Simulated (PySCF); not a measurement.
# A series of derivatives of CN([SiH3])C[SiH3]

Parent skeleton `[CH3:1][N:2]([SiH3:3])[CH2:4][SiH3:5]`; one hydrogen on atom 5 is replaced by X. Hydrogens on one atom are averaged.

PySCF calculation with shieldings: GIAO PBE0/pcSseg-1 and geometry from GFN2-xTB; non-relativistic, averaged over atoms made equivalent by symmetry, fast rotation or ring inversion, single conformer, isolated molecule.

δ = σ(ref) − σ, references computed at the same level: TMS for 13C and 29Si and 1H; 15N vs NH3.

Question: Give δ (ppm) for X = OCHO, CONH2, NHSiH3, OC2H5, isopropenyl, CF3, PH2, 2-furyl, ethynyl.

Answer: 
```csv
X,SMILES,C1,N2,Si3,C4,Si5,H(C1),H(Si3),H(C4),H(Si5)
OCHO,CN([SiH3])C[SiH2]OC=O,40.9,6.9,-45.0,45.6,-29.7,2.92,4.73,2.88,5.12
CONH2,CN([SiH3])C[SiH2]C(N)=O,41.8,9.8,-44.3,41.7,-49.0,2.62,4.70,2.88,4.44
NHSiH3,CN([SiH3])C[SiH2]N[SiH3],40.7,7.1,-47.4,44.9,-41.1,2.73,4.81,2.78,4.88
OC2H5,CCO[SiH2]CN(C)[SiH3],41.1,6.3,-46.0,46.0,-40.1,2.72,4.72,2.69,4.99
isopropenyl,C=C(C)[SiH2]CN(C)[SiH3],41.4,12.3,-48.2,42.0,-48.8,2.83,4.71,2.89,4.31
CF3,CN([SiH3])C[SiH2]C(F)(F)F,42.8,5.7,-44.8,41.1,-60.9,2.70,4.65,3.31,4.39
PH2,CN([SiH3])C[SiH2]P,40.6,3.0,-43.1,39.7,-54.7,2.56,4.66,2.61,4.47
2-furyl,CN([SiH3])C[SiH2]c1ccco1,42.3,9.2,-47.1,43.5,-76.0,2.82,4.68,3.15,4.81
ethynyl,C#C[SiH2]CN(C)[SiH3],42.5,9.9,-47.0,44.9,-84.8,2.71,4.65,3.07,4.56
```

Question: Which position responds most, and to which substituents?

Answer: Si5: from -84.8 ppm with ethynyl to -29.7 ppm with OCHO.

Experimental scales use liquid or dissolved standards, which lie at an offset from isolated NH3 (liquid NH3: subtract about 20 ppm).

Cost: 9 timed runs behind this (PBE0/pcSseg-1 NMR shielding; inputs of 18 to 23 atoms) took 90 s to 3.1 min of wall time each (median 2.2 min), on one thread of Intel Xeon at 2.5 GHz. The hosts were shared with other jobs.
